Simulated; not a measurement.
Program: an electronic-structure code.

Input file:

```yaml
crystal:
  periodic: [false, false, false]
  atoms:
    - { symbol: Si, position_ang: [-1.661021, -0.785166, 1.573318] }
    - { symbol: B, position_ang: [0.081524, -0.423301, 0.602246] }
    - { symbol: O, position_ang: [0.042764, -0.048658, -0.697285] }
    - { symbol: C, position_ang: [1.227379, 0.254582, -1.418458] }
    - { symbol: S, position_ang: [1.732885, 1.990982, -1.269582] }
    - { symbol: H, position_ang: [-1.776937, 0.108832, 2.772039] }
    - { symbol: H, position_ang: [-2.870743, -0.58024, 0.716011] }
    - { symbol: H, position_ang: [-1.68272, -2.195113, 2.08522] }
    - { symbol: H, position_ang: [1.165203, -0.548774, 1.145845] }
    - { symbol: H, position_ang: [2.082631, -0.328527, -1.037471] }
    - { symbol: H, position_ang: [1.044975, 0.000367, -2.472242] }
    - { symbol: H, position_ang: [0.69106, 2.499816, -1.965641] }
basis:
  gaussian: { orbitals: def2-SVP }
hamiltonian:
  xc: r2scan
neb:
  order_check: false
  images: 4
  f_tol: 0.05
  max_iterations: 8
  climbing: false
  final_atoms:
    - { symbol: Si, position_ang: [-1.13285722, -0.43890472, 1.37585172] }
    - { symbol: B, position_ang: [-0.23228734, -1.2795906, -0.24918619] }
    - { symbol: O, position_ang: [0.76662428, -0.73613302, -0.98728304] }
    - { symbol: C, position_ang: [1.34095275, 0.52841323, -0.70634124] }
    - { symbol: S, position_ang: [0.19095669, 1.92438365, -0.89308603] }
    - { symbol: H, position_ang: [-0.36793325, 0.66535493, 2.04095599] }
    - { symbol: H, position_ang: [-2.47070033, 0.10068407, 0.97262009] }
    - { symbol: H, position_ang: [-1.37738209, -1.50199483, 2.40478018] }
    - { symbol: H, position_ang: [-0.59665149, -2.36718841, -0.64372933] }
    - { symbol: H, position_ang: [1.69292016, 0.5833849, 0.33717366] }
    - { symbol: H, position_ang: [2.19797113, 0.65236809, -1.38216113] }
    - { symbol: H, position_ang: [0.06538672, 1.8140227, -2.2355947] }
  initial_path: idpp
  relax_end_points: true
```

Run as:

```bash
$ dft run input.yaml --threads 2 --pin off --max-ram 3072MiB --backend cpu --events-out ev --progress --plain --runs-dir out
```

**Question.** What does the program answer?

**Answer.** The program refused the input.

```
Error: invalid value for `basis.gaussian`: such a run doesn't read neb.relax_end_points; remove what it names
```

The r2SCAN/def2-SVP path search behind this (12 atoms in its input) lasted 0.03 s of wall time on 2 threads of Arm Neoverse V1. The host was shared, and the program was a development build.
